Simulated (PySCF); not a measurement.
All values are calculated (PySCF 2.14.0 with density-fitted response routines): geometry: PBE0-D3(BJ)/def2-SVP, GIAO PBE0/pcSseg-1 shieldings. Relativity neglected, one conformer, in vacuum, equivalent nuclei averaged.

Shifts are taken against calculated references (same method and geometry level): TMS for $^{1}$H (σ = 31.27 ppm), $^{13}$C (σ = 184.41 ppm). Shifts are as computed. Against solution values, carbons near 30 ppm lie about +2 ppm off and those near 130 ppm about +5 ppm; carbons on Cl a further +5 ppm. Of 1313 compounds with measured shifts, 239 miss one by over three times the rms of a fit or turn the order of signals round; such compounds aren't used in these exercises. Carbons bonded to Cl come out too deshielded.

Task: Order these molecules by the shift of their most deshielded carbon-bound hydrogen, lowest δ first.
A. ClC(Cl)C1=CCc2ccccc21
B. C/C(F)=C(\C=C\C(F)(F)F)C(F)F
C. C=C[SiH2][SiH2][SiH3]

Result: C (6.33 ppm, hydrogen on a terminal =CH2 carbon), B (6.81 ppm, hydrogen on an allylic sp3 CH bonded to 2 F), A (8.22 ppm, hydrogen on an aromatic CH).

Task: How many $^{13}$C and $^{1}$H signals does each give (equivalence by symmetry and fast rotation, but not about amide C–N or C=N bonds)? `ClC(Cl)C1=CCc2ccccc21`, `C/C(F)=C(\C=C\C(F)(F)F)C(F)F`, `C=C(/C=C/C)C(=C)C(F)(F)F`, `C=C[SiH2][SiH2][SiH3]`

Result: ClC(Cl)C1=CCc2ccccc21: 10 C, 7 H; C/C(F)=C(\C=C\C(F)(F)F)C(F)F: 7 C, 4 H; C=C(/C=C/C)C(=C)C(F)(F)F: 8 C, 7 H; C=C[SiH2][SiH2][SiH3]: 2 C, 6 H.

Time and hardware: 4 timed runs behind this (PBE0/pcSseg-1 NMR shielding; inputs of 15 to 20 atoms) needed 16 to 86 s of wall time each, on 1 to 2 threads of various AMD EPYC, Arm Neoverse and Intel Xeon processors. The hosts were shared with other jobs.
